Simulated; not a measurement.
Program: an electronic-structure code.

input.yaml

```yaml
accuracy: low
crystal:
  lattice:
    - [7.230427, 0.0, 0.0]
    - [0.0, 7.230427, 0.0]
    - [0.0, 0.0, 7.230427]
  atoms:
    - { symbol: C, position: [0.29241546, 0.81176925, 0.14078826] }
    - { symbol: H, position: [0.42112319, 0.90485117, 0.16944472] }
    - { symbol: H, position: [0.28238306, 0.8050953, -0.00495063] }
    - { symbol: H, position: [0.15529742, 0.85078701, 0.19450125] }
    - { symbol: H, position: [0.29279871, 0.6740048, 0.17341661] }
    - { symbol: C, position: [0.67425599, 0.92366825, 0.852909] }
    - { symbol: H, position: [0.72774138, 0.8632691, 0.74662841] }
    - { symbol: H, position: [0.63491095, 0.83047109, 0.95288594] }
    - { symbol: H, position: [0.54920514, 0.99715716, 0.81968234] }
    - { symbol: H, position: [0.80005747, 0.99805327, 0.94489889] }
    - { symbol: C, position: [0.90230256, 0.0977525, 0.4254103] }
    - { symbol: H, position: [0.83317297, 0.21360194, 0.38070034] }
    - { symbol: H, position: [1.0331016, 0.08025033, 0.34286839] }
    - { symbol: H, position: [0.81939063, -0.0165045, 0.41822924] }
    - { symbol: H, position: [1.01174538, 0.1264512, 0.55277695] }
    - { symbol: C, position: [0.4468616, 0.17917545, 0.58670788] }
    - { symbol: H, position: [0.42423188, 0.32887665, 0.5854572] }
    - { symbol: H, position: [0.38520002, 0.10323763, 0.69149072] }
    - { symbol: H, position: [0.60624664, 0.19746844, 0.59909669] }
    - { symbol: H, position: [0.41446526, 0.12557547, 0.44939056] }
    - { symbol: C, position: [0.85166336, 0.52216555, 0.21326692] }
    - { symbol: H, position: [0.89245882, 0.37126587, 0.18568651] }
    - { symbol: H, position: [0.99770768, 0.55377356, 0.26663609] }
    - { symbol: H, position: [0.74895163, 0.54519634, 0.31273217] }
    - { symbol: H, position: [0.80375077, 0.56862949, 0.08087177] }
    - { symbol: C, position: [0.16812257, 0.59093546, 0.78836203] }
    - { symbol: H, position: [0.20180292, 0.4706405, 0.73285187] }
    - { symbol: H, position: [0.0516955, 0.57628378, 0.88665121] }
    - { symbol: H, position: [0.16152495, 0.6782846, 0.67796592] }
    - { symbol: H, position: [0.27841631, 0.62157465, 0.88179653] }
basis:
  ecutwfc: 420.0
kpoints:
  mp_grid: { grid: [1, 1, 1] }
hamiltonian:
  xc: pbe
  dispersion: d3bj
scf:
  occupations: { method: fermi_dirac, width: 0.02 }
  lower_state_search: "off"
  max_iter: 80
md:
  timestep: 0.5
  n_steps: 25
  ensemble: nvt_nose_hoover
  temperature: 1500.0
  initial_velocities: maxwell_boltzmann
  seed: 176881
  nose_hoover: { tau: 200.0, chain_length: 3 }
  dt: 0.5
```

Command:

```bash
$ dft run input.yaml --threads 1 --pin off --max-ram 3072MiB --backend cpu --events-out ev --progress --plain --runs-dir out
```

Problem. What does the program answer?

Solution. The input was rejected before any iteration.

```
Error: YAML parse error: error: line 57 column 3: unknown field `dt`, expected one of timestep, n_steps, ensemble, temperature, temperature_schedule, friction, pressure, stress_2d, fix_cell, beads, quantum_up_to, nose_hoover, initial_velocities, initial_site_velocities, seed, constraints, density_extrapolation, masses
  --> <input>:57:3
   |
55 |   seed: 176881
56 |   nose_hoover: { tau: 200.0, chain_length: 3 }
57 |   dt: 0.5
   |   ^ unknown field `dt`, expected one of timestep, n_steps, ensemble, temperature, temperature_schedule, friction, pressure, stress_2d, fix_cell, beads, quantum_up_to, nose_hoover, initial_velocities, initial_site_velocities, seed, constraints, density_extrapolation, masses
58 | checkpoint: { write: ck, compress: false, write_wavefunctions: fals…
```

Cost: the PBE-D3(BJ) dynamics run behind this (30 atoms in its input) lasted 0.02 s of wall time on one thread of Arm Neoverse V1. The host was shared with other jobs. The program was a development build.
